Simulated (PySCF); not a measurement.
A PySCF script (with the pyscf-properties extension) for the NMR shieldings of `InChI=1S/C2H7GeN/c1-2-3-4/h2H,1,3-4H2`, on a GFN2-xTB geometry:

```python
import basis_set_exchange as bse
import numpy as np
from pyscf import gto, dft
from pyscf.prop import nmr

atoms = """
C    -2.053550    0.298580   -0.425540
C    -0.986400    0.275353    0.354902
Ge    0.644122   -0.716112   -0.032773
N     2.016652    0.459992    0.144527
H    -2.940492    0.866478   -0.185756
H    -2.085356   -0.260215   -1.348378
H    -0.989256    0.849067    1.273757
H     0.950888   -1.784538    0.979682
H     0.539280   -1.378777   -1.395055
H     2.951690    0.088572    0.056023
H     1.957848    1.304270   -0.407430
"""
names = dict.fromkeys(["C", "Ge", "N", "H"], "pcSseg-1")
basis = {el: gto.basis.parse(bse.get_basis(n, elements=[el], fmt="nwchem")) for el, n in names.items()}
mol = gto.M(atom=atoms, basis=basis, charge=0, verbose=0)
mf = dft.RKS(mol, xc="PBE0")
mf.grids.level = 2
mf.grids.alignment = dft.numint.BLKSIZE   # the property module wants whole blocks of grid points
mf.conv_tol = 1e-9
mf.kernel()

calc = nmr.RKS(mf)   # GIAO
C = mf.mo_coeff
Co = C[:, mf.mo_occ > 0]
resp = mf.gen_response(singlet=True, hermi=2)
def vind(x):   # induced exchange potential for any number of trial vectors
    d = np.einsum("pi,xij,qj->xpq", C, 2 * x.reshape(-1, C.shape[1], Co.shape[1]), Co, optimize=True)
    return np.einsum("xpq,pi,qj->xij", resp(d - d.transpose(0, 2, 1)), C, Co, optimize=True).ravel()
mo1, _ = nmr.rhf.solve_mo1(calc, with_cphf=vind)
sigma = calc.kernel(mo1)
for i, s in enumerate(sigma):   # ppm
    w = np.linalg.eigvalsh((s + s.T) / 2)
    print("%2d %-2s iso %8.1f  s11 %8.1f  s22 %8.1f  s33 %8.1f" % (i, mol.atom_pure_symbol(i), w.mean(), *w))
```

Q: What does it print?

A: 
```
 0 C  iso     44.8  s11    -81.4  s22     52.7  s33    163.1
 1 C  iso     42.8  s11    -72.5  s22     32.0  s33    169.0
 2 Ge iso   1400.5  s11   1287.6  s22   1403.8  s33   1510.2
 3 N  iso    269.0  s11    228.2  s22    262.6  s33    316.2
 4 H  iso     25.2  s11     21.9  s22     24.6  s33     29.2
 5 H  iso     25.5  s11     21.6  s22     24.5  s33     30.4
 6 H  iso     25.0  s11     22.9  s22     24.0  s33     28.2
 7 H  iso     26.9  s11     20.6  s22     22.0  s33     38.1
 8 H  iso     26.6  s11     20.1  s22     22.0  s33     37.8
 9 H  iso     32.1  s11     23.5  s22     27.4  s33     45.4
10 H  iso     32.1  s11     23.8  s22     28.4  s33     44.1
```

These numbers come from an equivalent density-fitted implementation of the same equations, which agrees with the script to about 0.01 ppm for H and up to a few tenths of a ppm for heavy atoms, so last digits may differ.

Relativistic effects, spin–orbit coupling among them, are left out; they matter for Ge and for the light atoms bonded to it.

Size and cost of the density-fitted run: 127 basis functions, 8.6 s wall time on 1 thread of an AMD EPYC 7R13, shared host; peak memory 0.6 GiB.
